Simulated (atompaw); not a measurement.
fermium: PAW (atompaw) pseudisation with LDA (PW92), scalar-relativistic reference atom.

Input for atompaw 4.2.0.5:

```
Fm 100
LDA-PW scalarrelativistic loggrid 2001 logderivrange -7 5 301
7 7 6 5 0 0
7 0 1.5
7 1 0
6 2 0
5 3 12
0 0 0
c
c
c
c
c
v
v
c
c
c
c
v
v
c
c
c
v
c
v
3
3.00 2.25 2.65 1.75
n
n
y
3.4
n
y
4.1
n
custom polynom vanderbiltortho sinc
4 -0.5 vpsmatchnc
2.00
3.00
2.15
2.80
3.00
3.00
1.25
1.25
PWSCFOUT
UPFDX 0.0125d0 UPFXMIN -7.d0 UPFZMESH 100.d0
END
```

Command:

```bash
atompaw < Fm.input > Fm.log
```

The program printed (summary file):

```
Completed calculations for Fm (AE)

 Exchange-correlation type: LDA, Perdew-Wang correlation

 Radial integration grid is logarithmic
 r0 =   6.9762227E-05 h =   6.9762227E-03   n =      2001 rmax =   8.0000000E+01

 Scalar relativistic calculation

 AEatom converged in  36 iterations
   nz     = 100.00
   delta  =       9.645262844705E-15

 All Electron Orbital energies:
  n  l      occupancy      energy
  1  0      2.0000000E+00 -1.0502445E+04
  2  0      2.0000000E+00 -2.0295268E+03
  3  0      2.0000000E+00 -5.2571469E+02
  4  0      2.0000000E+00 -1.4024162E+02
  5  0      2.0000000E+00 -3.2398828E+01
  6  0      2.0000000E+00 -4.6811025E+00
  7  0      1.5000000E+00 -5.1311785E-01
  2  1      6.0000000E+00 -1.6274377E+03
  3  1      6.0000000E+00 -4.1637542E+02
  4  1      6.0000000E+00 -1.0470741E+02
  5  1      6.0000000E+00 -2.0974219E+01
  6  1      6.0000000E+00 -2.0911026E+00
  7  1      0.0000000E+00 -2.1803309E-01
  3  2      1.0000000E+01 -3.3438016E+02
  4  2      1.0000000E+01 -7.3493919E+01
  5  2      1.0000000E+01 -1.0275468E+01
  6  2      0.0000000E+00 -2.5290904E-01
  4  3      1.4000000E+01 -4.1900314E+01
  5  3      1.2000000E+01 -6.2036787E-01

 Total energy
   Total                    :   -69433.55419866504963

 ---
 Completed calculations for Fm (SC)

 Exchange-correlation type: LDA, Perdew-Wang correlation

 Radial integration grid is logarithmic
 r0 =   6.9762227E-05 h =   6.9762227E-03   n =      2001 rmax =   8.0000000E+01

 Scalar relativistic calculation

 SCatom converged in   4 iterations
   nz     = 100.00
   delta  =       6.453081048506E-15

 Valence Electron Orbital energies:
  n  l      occupancy      energy
   6  0      2.0000000E+00 -4.6811025E+00
   7  0      1.5000000E+00 -5.1311785E-01
   6  1      6.0000000E+00 -2.0911026E+00
   7  1      0.0000000E+00 -2.1803310E-01
   6  2      0.0000000E+00 -2.5290904E-01
   5  3      1.2000000E+01 -6.2036786E-01

 Total energy
   Total                    :   -69433.55419856001390
   Valence                  :    -1346.60703078161077

 PAW parameters:
       lmax =            3
         rc =    3.0137335682294881
        irc =         1531
   rc_shape =    2.2640311142592959
    rc_vloc =    2.6580814224664318
    rc_core =    1.7611977012001816
   Vloc: VPS match (norm-conservation) with l= 4;e=  -5.0000E-01
   Projector type: polynomial pseudization + Vanderbilt ortho.
   Sinc^2 compensation charge shape zeroed at   2.2640E+00

 Number of basis functions     8
 No.   n  nodes  l      Energy         Cp coeff         Occ
  1    6    5    0   -0.4681103E+01  0.1541861E+00  0.2000000E+01
  2    7    6    0   -0.5131179E+00  0.3732328E+01  0.1500000E+01
  3    6    4    1   -0.2091103E+01  0.9397370E+00  0.6000000E+01
  4    7    5    1   -0.2180331E+00  0.4840101E+02  0.0000000E+00
  5    6    3    2   -0.2529090E+00  0.2307405E+01  0.0000000E+00
  6  999    4    2    0.3400000E+01  0.4827023E+00  0.0000000E+00
  7    5    1    3   -0.6203679E+00  0.3038251E+01  0.1200000E+02
  8  999    2    3    0.4100000E+01  0.1357702E+01  0.0000000E+00

 Eigenvalues of overlap operator (in the basis of projectors):
    1        2.71079617E-01
    2        7.12238060E-01
    3        1.03500997E+00
    4        3.04831593E+00
    5        5.05156563E+00
    6        4.10257853E+01
    7        6.25812827E+01
    8        1.30372437E+03

 Orbital leakage outside PAW augmentation regions
   orb  is_core?  %out_of_sphere
   1 0    T           0.00
   2 0    T           0.00
   3 0    T           0.00
   4 0    T           0.00
   5 0    T           0.00
   6 0    F           0.10
   7 0    F          65.55
   2 1    T           0.00
   3 1    T           0.00
   4 1    T          -0.00
   5 1    T           0.00
   6 1    F           2.04
   7 1    F          92.52
   3 2    T           0.00
   4 2    T          -0.00
   5 2    T           0.00
   6 2    F          49.74
   4 3    T           0.00
   5 3    F           1.13

 Summary of PAW energies
   Total valence energy     :  -1346.60703019909693
   Smooth energy            :     79.11895110929535
   One center               :  -1425.72598130839219
   Smooth kinetic           :    145.76631448009763
   Vloc energy              :    -48.86181162601989
   Smooth exch-corr         :    -28.07752826765184
   One-center xc            :  -1040.51262260173758
```

The run took about 17 s on one core of a shared server CPU.
